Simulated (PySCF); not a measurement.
Ga(F)3(NH3) (F3GaH3N), SMILES N.[F][Ga]([F])[F] (of its parts, which are bonded in the computed structure), neutral, multiplicity 1. Atoms are numbered in the order given.

```xyz
8

Ga     0.0000     0.0000     0.1972
F      1.4974     0.8645     0.5004
F      0.0000    -1.7291     0.5004
F     -1.4974     0.8645     0.5004
N      0.0000     0.0000    -1.8557
H     -0.8302     0.4793    -2.2119
H      0.0000    -0.9586    -2.2119
H      0.8302     0.4793    -2.2119
```

Coordinates come from a r2SCAN-D4/def2-SVP optimisation. The structure was generated by enumeration; whether it is a known compound was not checked.

The numbers are results of r2SCAN/def2-TZVP (PySCF), not measurements.

ESP charges are fitted to the potential on shells at 1.4 to 2.0 van der Waals radii. Atomic charges (e):

```json
[
 {"atom": "Ga1", "Löwdin": "-0.12", "Mulliken": "0.86", "ESP fit": "1.18"},
 {"atom": "F2", "Löwdin": "-0.13", "Mulliken": "-0.40", "ESP fit": "-0.48"},
 {"atom": "F3", "Löwdin": "-0.13", "Mulliken": "-0.40", "ESP fit": "-0.47"},
 {"atom": "F4", "Löwdin": "-0.13", "Mulliken": "-0.40", "ESP fit": "-0.48"},
 {"atom": "N5", "Löwdin": "-0.07", "Mulliken": "-0.53", "ESP fit": "-0.96"},
 {"atom": "H6", "Löwdin": "0.19", "Mulliken": "0.29", "ESP fit": "0.40"},
 {"atom": "H7", "Löwdin": "0.19", "Mulliken": "0.29", "ESP fit": "0.40"},
 {"atom": "H8", "Löwdin": "0.19", "Mulliken": "0.29", "ESP fit": "0.40"}
]
```
